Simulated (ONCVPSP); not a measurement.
## PW91 ONCV dataset for Gd, scalar-relativistic all-electron reference.

ONCVPSP 4.0.1 input, shortened (lines: element, Z, core and valence counts, functional; n l f; lmax; l rc ep ncon nbas qcut; lloc lpopt rc5 dvloc0; l nproj debl; icmod fcfact rcfact), PW91, scalar-relativistic:

```
  Gd 64.00    9    5  -109134      upf
    1    0    2.00
    2    0    2.00
    2    1    6.00
    3    0    2.00
    3    1    6.00
    3    2   10.00
    4    0    2.00
    4    1    6.00
    4    2   10.00
    4    3    7.00
    5    0    2.00
    5    1    6.00
    5    2    1.00
    6    0    2.00
    3
    0    2.25    0.00    4    9    4.20
    1    1.60    0.00    5    8    4.50
    2    3.15    0.00    4    9    5.10
    3    1.30    0.00    4    8   10.90
    4    5    1.10    0.00
    0    2    0.30
    1    3    0.90
    2    2    3.30
    3    1    2.20
    1    0.20    0.00
```

In the p channel the program set the typed energies aside and used -1.003, 0.250, 1.150 Ha.

What the tests gave:

```json
{
  "Cutoffs needed": "101 Ha and 164 Ha (the cutoffs (Ha) at which the residual kinetic energy of the hardest occupied pseudo-wave falls to 1 and 0.1 mHa per electron)",
  "Ghost test": "ghosts flagged at negative energy: s at -65.9 eV, p at -436.8 eV; GHOST(+) flagged for p at 216.1 eV, d at 415.7 eV; a true bound ghost makes a file unfit for plane-wave use",
  "Configuration tests": "1 of 4 tests not solved or not reliable",
  "rms error of d²Exc/dni dnj": "6.39 mHa without and 2.79 mHa with the model core"
}
```

Generation and tests took about 5.2 s on one core of a shared server CPU.
